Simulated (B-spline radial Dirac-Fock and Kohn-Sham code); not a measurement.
**Th⁷²⁺: scattering cross sections and density moments**

System: thorium as Th⁷²⁺ in the configuration [Ne] 3s2 3p6.

Model: Dirac-Fock densities. Program: an atomic code on a B-spline grid.

```
Sum of ⟨r⟩                          : 1.616 bohr
Sum of ⟨r²⟩                         : 0.2219 bohr²
Sum of ⟨1/r⟩                        : 529.06 per bohr
Langevin diamagnetic susceptibility : -0.176 × 10⁻⁶ cm³/mol
Lamb shielding (α²/3)Σ⟨1/r⟩         : 9391 ppm
```

Coherent scattering is the Thomson cross section weighted by f₀², without anomalous dispersion; incoherent scattering is Klein-Nishina weighted by S. The Lamb formula is the non-relativistic shielding expression. Electron correlation is left out. A dash stands where the photon energy is too low for the impulse approximation behind that column.

| hν (keV) | coherent (b) | incoherent (b) | incoherent per electron (b) |
| --- | --- | --- | --- |
| 1 | 215.4 | – | – |
| 8.0478 | 207.6 | – | – |
| 17.4793 | 182.2 | – | – |
| 20 | 173.8 | – | – |
| 30 | 139.8 | – | – |
| 50 | 88.52 | 3.478 | 0.193 |
| 200 | 13.84 | 5.500 | 0.306 |
| 1000 | 0.7962 | 3.640 | 0.202 |

Incoherent scattering overtakes coherent scattering between 200 and 1000 keV.

Values without a named source are computed, but for edge energies of neutral atoms, which are taken from tables.
